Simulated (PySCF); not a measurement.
CH$_{6}$OSi, singlet, at a GFN2-xTB geometry; PBE0/6-31G*, IEF-PCM(water) run with PySCF.

This input is right and runs as meant.

PySCF was given this input:
```python
from pyscf import gto, scf, dft, solvent

mol = gto.M(
    atom='''
Si    1.03708432   -0.23924067    0.13235057
O    -0.43133578   -0.00227181   -0.51080097
C    -1.60195767    0.43784834    0.10177339
H     1.73608175   -0.68215069   -1.06080306
H     1.57341653    0.99912999    0.70781928
H     0.99719348   -1.24269778    1.20176566
H    -1.46461899    1.42782301    0.54481462
H    -2.38272208    0.49241985   -0.65852571
H    -1.91609905   -0.25407046    0.88778862
''',
    basis='6-31g*',
    verbose=3,
)

mf = dft.RKS(mol)
mf.xc = 'pbe0'
mf = mf.PCM()
mf.with_solvent.method = 'IEF-PCM'
mf.with_solvent.eps = 78.3553
mf.kernel()
```

It converges to -406.15861 Eh.

Edit:
```diff
 mf = mf.PCM()
-mf.with_solvent.method = 'IEF-PCM'
+mf.with_solvent.method = 'IEFPCM-SMD'
 mf.with_solvent.eps = 78.3553
```

Task: Predict the outcome of the edited job.

Result: The model's name is misspelt. The run stops with an error: `RuntimeError: Unknown implicit solvent model: IEFPCM-SMD`.

Edit:
```diff
 mf.xc = 'pbe0'
-mf = mf.PCM()
-mf.with_solvent.method = 'IEF-PCM'
-mf.with_solvent.eps = 78.3553
+mf.PCM()
 mf.kernel()
```

Task: What does the program do after this edit?

Result: mf.PCM() returns a new object, which wasn't kept. The run ends without an error, but with the wrong result: -406.15573 Eh against -406.15861 Eh for the correct input (1.80 kcal/mol).

Edit:
```diff
 mf.with_solvent.method = 'IEF-PCM'
-mf.with_solvent.eps = 78.3553
+mf.with_solvent.eps = 1.78
 mf.kernel()
```

Task: What does the program do after this edit?

Result: The optical dielectric constant of water was typed for the static one. The run ends without an error, but with the wrong result: -406.15664 Eh against -406.15861 Eh for the correct input (1.23 kcal/mol).
